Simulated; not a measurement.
Relaxation of CH3BF2O (8 atoms, charge 0, multiplicity 1), to a largest force component of 0.02 eV/Å in at most 50 steps.

The calculation used RHF/def2-SVP.

```xyz
8
Properties=species:S:1:pos:R:3:forces:R:3
C -0.784 -0.089 0.654 -3.07 2.98 1.06
O -0.446 0.573 -0.561 4.98 -2.39 -0.79
B 0.892 0.141 -0.900 1.62 0.67 -0.99
F 1.207 -1.011 -1.724 -1.32 4.19 3.15
F 2.061 0.899 -0.442 -4.35 -2.94 -1.64
H -1.863 0.302 0.885 2.18 -1.07 -0.23
H -0.833 -1.152 0.546 0.26 -0.75 0.02
H -0.142 0.278 1.487 -0.30 -0.68 -0.59
```

Question: Where does it end, and by what steps?

Answer: The run converged. After 34 steps the energy has fallen by 1.877 eV; F4 moved furthest, 1.11 Å.

```tsv
step	energy less start (eV)	largest force component (eV/Å)	accepted
0	0.0000	4.978	yes
2	-1.2058	2.572	yes
4	-1.5048	1.395	yes
6	-1.7058	0.660	yes
8	-1.8644	0.290	yes
10	-1.8657	0.503	no
12	-1.8733	0.020	yes
14	-1.8735	0.033	yes
16	-1.8739	0.126	yes
18	-1.8746	0.034	yes
20	-1.8750	0.060	yes
22	-1.8755	0.087	yes
24	-1.8754	0.150	no
26	-1.8762	0.037	yes
28	-1.8765	0.042	yes
30	-1.8767	0.029	yes
32	-1.8767	0.057	no
34	-1.8768	0.000	yes
```

```xyz
8
Properties=species:S:1:pos:R:3
C -0.818 0.016 0.687
O -0.348 0.020 -0.635
B 0.938 -0.029 -0.956
F 1.305 -0.024 -2.211
F 1.880 -0.085 -0.040
H -1.901 0.098 0.654
H -0.548 -0.910 1.195
H -0.415 0.857 1.250
```

Whether the end is a true minimum wasn't checked by a vibrational analysis.

Time of the run: 80 s on 1 thread of Intel(R) Xeon(R) Processor @ 2.70GHz, with other jobs on the host, peak memory 0.16 GiB.
